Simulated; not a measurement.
The numbers below are computed, except where a source is named.
All-electron atom: the francium ion Fr52+ in [Ar] 3d10 4s2 4p4.5 5p0.5 (fractional occupations, a model configuration). Level of theory: scalar-relativistic Kohn-Sham, BLYP, spin-polarised, spherical densities, point nucleus; open shells are filled with parallel spins first (spin-orbit coupling, left out, can overturn this in heavy ions) (a radial shooting solver on a logarithmic mesh with Libxc functionals).

Local quantities along the radius. ELF = 1/(1 + alpha^2) is the electron localisation function; alpha = (tau - tau_W)/tau_unif compares the Pauli kinetic energy density with that of the uniform gas (summed over spins). tau is taken from the large components.

r (bohr)     ELF    alpha
0.0006575  1.000  0.01904
0.0007472  1.000  0.01968
0.0008493  1.000  0.02042
0.0009576  1.000  0.02125
0.001088   1.000  0.02228
0.001237   0.999  0.02350
0.001406   0.999  0.02496
0.001598   0.999  0.02671
0.001816   0.999  0.02883
0.002064   0.999  0.03141
0.002327   0.999  0.03436
0.002645   0.999  0.03825
0.003006   0.998  0.04312
0.003417   0.998  0.04932
0.003883   0.997  0.05731
0.004413   0.995  0.06777
0.005016   0.993  0.08170
0.005656   0.990  0.09923
0.006428   0.985   0.1248
0.007306   0.975   0.1608
0.008303   0.957   0.2122
0.009437   0.924   0.2866
0.01073    0.865   0.3945
0.01219    0.769   0.5483
0.01374    0.645   0.7421
0.01562    0.503   0.9930
0.01775    0.394    1.241
0.02018    0.340    1.394
0.02293    0.347    1.373
0.02607    0.412    1.195
0.02963    0.521   0.9593
0.0334     0.629   0.7677
0.03796    0.715   0.6315
0.04315    0.754   0.5718
0.04904    0.740   0.5922
0.05574    0.664   0.7109
0.06335    0.524   0.9527
0.072      0.382    1.273
0.08118    0.324    1.444
0.09226    0.375    1.290
0.1049     0.523   0.9553
0.1192     0.676   0.6927
0.1355     0.758   0.5643
0.154      0.763   0.5574
0.175      0.672   0.6987
0.1973     0.473    1.056
0.2242     0.269    1.650
0.2548     0.244    1.758
0.2896     0.424    1.165
0.3292     0.668   0.7048
0.3741     0.731   0.6070
0.4252     0.553   0.8988
0.4794     0.242    1.768
0.5449     0.092    3.139
0.6193     0.078    3.429
0.7039     0.100    3.003
0.8        0.083    3.332
0.9093     0.032    5.540
1.033      0.006    13.42
1.165      0.001    41.85
1.324      0.000    195.6

On this mesh the ELF has minima near r = 0.020, 0.081, 0.25 bohr, which separate the shells, and maxima near 0.043 (0.75), 0.15 (0.76), 0.37 (0.73).

Timing: the calculation behind this needed 5.2 s of wall time on one thread (processor not recorded).
